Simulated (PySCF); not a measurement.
## First hyperpolarisability: `CCc1csc(Cl)p1`, C₅H₆ClPS

Geometry:
| atom | x (Å) | y (Å) | z (Å) |
| --- | --- | --- | --- |
| C1 | -1.857 | -0.906 | 0.275 |
| C2 | -1.228 | 0.244 | -0.509 |
| C3 | 0.248 | 0.316 | -0.248 |
| C4 | 0.813 | 1.302 | 0.485 |
| S5 | 2.511 | 1.248 | 0.748 |
| C6 | 2.712 | -0.219 | -0.152 |
| Cl7 | 4.301 | -0.859 | -0.282 |
| P8 | 1.338 | -0.955 | -0.864 |
| H9 | -1.386 | -1.848 | -0.003 |
| H10 | -1.721 | -0.755 | 1.344 |
| H11 | -2.921 | -0.972 | 0.066 |
| H12 | -1.697 | 1.188 | -0.226 |
| H13 | -1.397 | 0.084 | -1.577 |
| H14 | 0.285 | 2.132 | 0.921 |

Theory: PySCF, quadratic response BHandHLYP/def2-SVPD first hyperpolarisability, Taylor convention, gas phase. Geometry: GFN2-xTB.

Problem. Give β for the processes computed.

Solution. In 10⁻³⁰ esu, Taylor convention; the vector part is βᵢ = ⅓ Σⱼ (βᵢⱼⱼ + βⱼᵢⱼ + βⱼⱼᵢ); β∥ is 3/5 of the vector part along the dipole, the dipole points from − to +:
```
                   process  λ (nm)  β vector norm     β∥  β HRS  depolarisation ratio
           static β(0;0,0)       ∞           0.68  -0.38   0.39                  2.61
second harmonic β(−2ω;ω,ω)    1064           0.91  -0.48   0.52                  2.36
         Pockels β(−ω;ω,0)    1064           0.74  -0.41      –                     –
second harmonic β(−2ω;ω,ω)     800           1.20  -0.59   0.69                  2.03
         Pockels β(−ω;ω,0)     800           0.80  -0.43      –                     –
```

Problem. Which lowest excitations, dipole and polarisabilities go with it?

Solution. S1 4.66 eV (f = 0.123); S2 5.02 eV (f = 0.086); S3 5.45 eV (f = 0.008); dipole 2.60 D; isotropic α 113.6 au static, 115.0 au at 1064 nm, 116.2 au at 800 nm, 119.9 au at 532 nm, 126.4 au at 400 nm.

The PySCF run behind this (14 atoms in its input) took 39 s of wall time on one thread of Arm Neoverse V1, with a peak memory of 0.89 GiB. The host was shared, so the time is rough.
